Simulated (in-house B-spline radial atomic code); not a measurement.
Response of Ra as one setting changes: the radius of a hard wall (bohr). Method: LDA VWN5. A dash marks a strongly mixed or unbound state. A box has no continuum, so excitations may lie above minus the highest level. Computed with a B-spline radial code for spherical atoms: linear response of the closed shell [Rn] 7s2 with the functional's adiabatic kernel; scalar-relativistic (spin-free one-electron X2C), finite nucleus, no spin-orbit coupling, no double excitations, S, P, D and F terms only; shells from n = 5 respond.

Spin-orbit coupling is strong here, so these LS terms don't match observed levels.

```
radius of a hard wall (bohr)  lowest 1P (eV)  lowest 3P, Tamm-Dancoff (eV)  minus highest occupied level (eV)  α (bohr³)
                         6.5   7s → 7p 5.609                 7s → 7p 4.227                              0.682      64.34
                           8               ?                             ?                                  ?          ?
                          10               ?                             ?                                  ?          ?
                          15   7s → 7p 2.787                 7s → 7p 2.056                              3.399      218.4
```

**Question.** What belongs in the row for 10?

**Answer.** lowest 1P (eV): 7s → 7p 3.330; lowest 3P, Tamm-Dancoff (eV): 7s → 7p 2.341; minus highest occupied level (eV): 3.169; α (bohr³): 167.1.

**Question.** What belongs in the row for 8?

**Answer.** lowest 1P (eV): 7s → 7p 4.158; lowest 3P, Tamm-Dancoff (eV): 7s → 7p 2.957; minus highest occupied level (eV): 2.451; α (bohr³): 110.9.

Cost: 4 timed runs behind this needed 1.2 to 1.5 s of wall time each, on one thread of Arm Neoverse N1. The hosts were shared with other jobs.
